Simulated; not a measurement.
Reactions of FGaH₂SSe (`[F][Ga]([SH])[SeH]`).

Isolated molecules relaxed with PBE0-D4/def2-TZVP; ΔE leaves out vibrations. CBS: MP2 limit from def2 TZ/QZ plus the TZ coupled-cluster correction, frozen cores. This one scheme is used for every species. Elements past krypton have def2 core potentials. For Ga, Ge, Se, Sn outer-core shells are correlated without core-valence functions, which leaves a few kJ/mol of doubt a bond. Scalar relativity is left out up to krypton. One conformer a species, not always the lowest.

| reaction | MP2/CBS(def2) (kcal/mol) | CCSD(T)/CBS(def2) (kcal/mol) |
| --- | --- | --- |
| `[F][Ga]([SH])[SeH]` + `C[O][SnH]([Cl])[Cl]` → `[Cl][SnH]([Cl])[SeH]` + `C[O][Ga]([F])[SH]` | -0.3 | 0.2 |
| `[F][Ga]([SH])[SeH]` + `N[SiH](F)Cl` → `N[SiH](F)[SeH]` + `[F][Ga]([SH])[Cl]` | 9.3 | 9.0 |
| `[F][Ga]([SH])[SeH]` + `C1OCS1` → `[SeH]C1OCS1` + `[F][GaH][SH]` | 31.3 | 31.6 |
| `[F][Ga]([SH])[SeH]` + `[F][GeH2][F]` → `[F][GeH]([F])[SeH]` + `[F][GaH][SH]` | 10.4 | 10.0 |
| `[F][Ga]([SH])[SeH]` + `NCF` → `NC(F)[SeH]` + `[F][GaH][SH]` | 39.2 | 38.4 |
| `[F][Ga]([SH])[SeH]` + `BN[SiH3]` → `[SiH3]NB[SeH]` + `[F][GaH][SH]` | 8.4 | 8.3 |
| `[F][Ga]([SH])[SeH]` + `C=COC` → `CO/C=C\[SeH]` + `[F][GaH][SH]` | 36.5 | 36.2 |
| `[F][Ga]([SH])[SeH]` + `NBF` → `[NH2][Ga]([F])[SH]` + `FB[SeH]` | 29.5 | 29.6 |
| `[F][Ga]([SH])[SeH]` + `[OH][Al]([F])[F]` → `[F][Ga]([F])[SH]` + `[OH][Al]([F])[SeH]` | 22.6 | 22.0 |

Largest T1 diagnostic: 0.014, for `[F][Ga]([F])[SH]`.

Wall-clock times of runs on species here (5 to 11 atoms): PBE0-D4/def2-TZVP relaxation (24 runs), 3 to 86 s each on 2 to 4 threads, plus one NVIDIA H100 GPU for 2 of the runs; PBE0-D4/def2-TZVP vibrational analysis (20 runs), 11 s to 3.1 min each on 2 to 4 threads, plus one NVIDIA H100 GPU for 2 of the runs. They ran on various AMD EPYC, Arm Neoverse and Intel Xeon processors (where recorded). Some hosts and some GPUs were shared, and the program was a development build.
